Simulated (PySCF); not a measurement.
Numbering as in the mapped SMILES `[CH3:1][C@H:2]([OH:3])[C:4]([F:5])([F:6])[F:7]`; H(Xn) means a hydrogen on atom n.

All values are calculated (PySCF 2.14.0 with density-fitted response routines): GFN2-xTB structure, B3LYP/pcJ-1 coupling constants (spin–dipole term only in couplings to heteroatoms), shieldings: GIAO PBE0/pcSseg-1. No solvent, equivalent nuclei averaged, non-relativistic, one conformer.

δ = σ(ref) − σ, references computed at the same level: TMS for 1H.

The spectrum was simulated from the full spin Hamiltonian at 700 MHz with 1.0 Hz Lorentzian lines, from shifts rounded to 0.01 ppm and J to 0.1 Hz, couplings under 1 Hz left out. Exchangeable protons (1H) are left uncoupled and out of the list.

Q: List the maxima of its 1H spectrum with integrals.

A: 
Maxima in Hz from TMS (height), grouped by integral:
1H: 3007.9 (2), 3002.1 (8), 3001.2 (8), 2995.3 (22), 2989.5 (24), 2988.6 (24), 2982.7 (22), 2976.9 (8), 2976.0 (8), 2970.1 (2)
3H: 1032.9 (100), 1032.0 (100), 1026.0 (99), 1025.2 (99)

Q: Summarise it as multiplets with assignments.

A: 1H NMR (700 MHz, computed): δ 4.27 (qq, J = 6.8, 5.8 Hz, 1H, H(C2)), 1.55 (br s, 1H, H(O3)), 1.47 (dq, J = 6.8, 1.0 Hz, 3H, H(C1)). These are first-order names; overlap and second-order distortion can hide them in the list.

OH and NH positions are those of a molecule without intermolecular hydrogen bonds; in solution they move with solvent, concentration and temperature, and exchange usually removes their couplings. Splittings below 1 Hz are ignored in the labels, and close J values are merged. Unscaled 3J(H,H) at this level run about 10 % above measured values.

Wall-clock times with 12 atoms in the input: PBE0/pcSseg-1 NMR shielding, 14 s; B3LYP/pcJ-1 indirect spin-spin coupling, 62 s. They ran on one thread (processor not recorded). Each time covers all that its run computed.
